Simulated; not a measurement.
Start from `OC[SiH2]CCl` and change one atom or group to get `P[SiH2]CCl`.

PBE0-D4/def2-TZVP geometries, multiplicity 1. Each molecule was computed in one conformer, which needn't be the lowest.

| property | `OC[SiH2]CCl` |
| --- | --- |
| size of the dipole moment (B3LYP/def2-TZVPP) / D | 2.57 |
| HOMO energy (ωB97M-V/def2-TZVPP) / eV | -9.85 |
| zero-point energy (PBE0-D4/def2-TZVP) / kJ/mol | 230.5 |
| HOMO energy (PBE0/def2-TZVPP) / eV | -7.50 |
| LUMO energy (B3LYP/def2-TZVPP) / eV | -0.28 |
| size of the dipole moment (PBE/def2-TZVPP) / D | 2.39 |

**Question.** Give the same properties after the change, and the shifts. (Best estimate.)

**Answer.** The program gave:
```json
{"property": "size of the dipole moment (B3LYP/def2-TZVPP) / D", "`P[SiH2]CCl`": "1.55", "shift": "-1.02"}
{"property": "HOMO energy (ωB97M-V/def2-TZVPP) / eV", "`P[SiH2]CCl`": "-9.78", "shift": "0.07"}
{"property": "zero-point energy (PBE0-D4/def2-TZVP) / kJ/mol", "`P[SiH2]CCl`": "166.1", "shift": "-64.4"}
{"property": "HOMO energy (PBE0/def2-TZVPP) / eV", "`P[SiH2]CCl`": "-7.66", "shift": "-0.16"}
{"property": "LUMO energy (B3LYP/def2-TZVPP) / eV", "`P[SiH2]CCl`": "-0.15", "shift": "0.13"}
{"property": "size of the dipole moment (PBE/def2-TZVPP) / D", "`P[SiH2]CCl`": "1.50", "shift": "-0.89"}
```

With PBE0 the HOMO falls by 0.16 eV and the LUMO rises by 0.10 eV, so the gap widens by about 0.26 eV. PBE moves the HOMO by -0.58 eV and ωB97M-V by 0.07 eV. The zero-point energy changes by -64.4 kJ/mol with -6 modes. Dipoles are sizes alone; their direction can turn.

B3LYP here is the variant with VWN-RPA as its local correlation; programs differ in this.

Positive LUMOs are unbound, so they and the gaps depend on the basis.

Wall-clock times of runs on species here (10 to 12 atoms): PBE0-D4/def2-TZVPP single point (2 runs), 4 to 5 s each; B97M-V/def2-TZVPP single point (2 runs), 8.5 to 17 s each; wB97M-V/def2-TZVPP single point (2 runs), 14 to 20 s each; PBE0-D4/def2-TZVP relaxation (2 runs), 31 to 44 s each; PBE0-D4/def2-TZVP vibrational analysis (2 runs), 2.5 to 3.4 min each. They ran on 2 to 4 threads of Arm Neoverse V1 (where recorded). Some hosts were shared, so the times are rough. The program was a development build.
